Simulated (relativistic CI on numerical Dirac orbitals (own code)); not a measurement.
Calculated at this level of theory: Dirac-Coulomb-Breit CI, KLI orbitals optimised for each configuration, a model potential for QED, unscaled Slater integrals (own radial code, finite nucleus).

The strongest absorption lines from the ground level of an ion, among the configurations computed and to levels below about 279 eV (vacuum wavelength in Å, gf): 44.744 (25), 44.812 (29), 44.819 (1.1), 44.899 (15), 45.262 (0.58), 55.244 (2.4), 56.188 (1.7), 56.846 (1.3).

Q: Which ion is it?
A. Sg XXXIII
B. Cn XXXIX
C. Og XLV
D. Cn XLI

A: B. Cn XXXIX has 74 electrons and the ground level 5s2 5p6 5d6 3F_4; the strongest line goes to 5s2 5p6 5d5 5f 3G°_5. The pattern of lines fixes the number of electrons, and along that sequence the line energies rise steadily with the charge (about as its square where n changes within one kind of shell, about linearly where n is kept but much faster in heavy ions where fine structure, which grows about as Z⁴, sets the gap, and irregularly where shells cross), which fixes Z. Configurations outside the model, such as inner-shell arrays, can give stronger lines. At this charge energies of transitions that change n are usually good to better than 1 %, and those within a shell (Δn = 0) to a few per cent. Terms inside the open d or f shell come out 10 to 20 % too wide with unscaled integrals.

LS names give the leading component of a level, which can be under half, so a name can repeat, a term be missing and a line seem to break the LS rules.

The run behind this took 3.4 s on one thread (processor not recorded).
